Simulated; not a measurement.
Program: an electronic-structure code. Geometries: PBE0-D4/def2-TZVP. ΔE: electronic, gas phase. CCSD(T)/CBS adds triple-zeta CCSD(T) − MP2 to the extrapolated MP2 energy (def2 sets, frozen cores). Functionals use def2-TZVPP. B3LYP here is the variant with VWN-RPA as its local correlation; programs differ in this. Each species was taken in one conformer, which may not be the lowest.

`BC([SiH3])OC` + `N[SiH](Cl)Cl` → `[SiH3]N[SiH](Cl)Cl` + `BCOC`  (ligand exchange at the Si–C bond)

```tsv
level	ΔE (kJ/mol)
PBE-D4	-35.9
B3LYP-D4	-58.7
ωB97X-V	-60.4
B2PLYP	-63.1
MP2/def2-TZVPP	-61.6
CCSD/def2-TZVPP	-66.5
MP2/CBS(def2)	-60.5
CCSD/CBS(def2)	-65.4
```

Question: What does CCSD(T)/CBS give? (An estimate is asked.)

Answer: the program gave: -59.0 kJ/mol. The listed levels differ from it by 23.1, 0.3, -1.4, -4.1, -2.6, -7.5, -1.5, -6.4 kJ/mol.

Largest T1 diagnostic among the species: 0.013.

In def2-TZVPP, CCSD(T) changes the Hartree–Fock value by +36.4 kJ/mol (the triples alone add +6.4 kJ/mol) and MP2 changes it by +34.9 kJ/mol. The D4 term adds +3.1 kJ/mol with B3LYP and +1.4 kJ/mol with PBE0; it sums over pairs of atoms, weighted by their polarisabilities, and B3LYP, whose exchange is more repulsive, gets the larger term.

CCSD(T)/CBS has its own doubt, a few kJ/mol and more with outer-core shells, so smaller differences from it don't rank the levels.

Wall times of runs on species here (7 to 14 atoms): PBE-D4/def2-TZVPP single point (4 runs), 2.3 to 3.4 s each; B3LYP-D4/def2-TZVPP single point (4 runs), 3.9 to 7 s each; PBE0-D4/def2-TZVP relaxation (4 runs), 20 to 51 s each; PBE0-D4/def2-TZVP vibrational analysis (3 runs), 90 s to 2.9 min each. They ran on 2 to 4 threads of AMD EPYC 7R13 or Arm Neoverse V1. The hosts were shared with other jobs. The program was a development build.
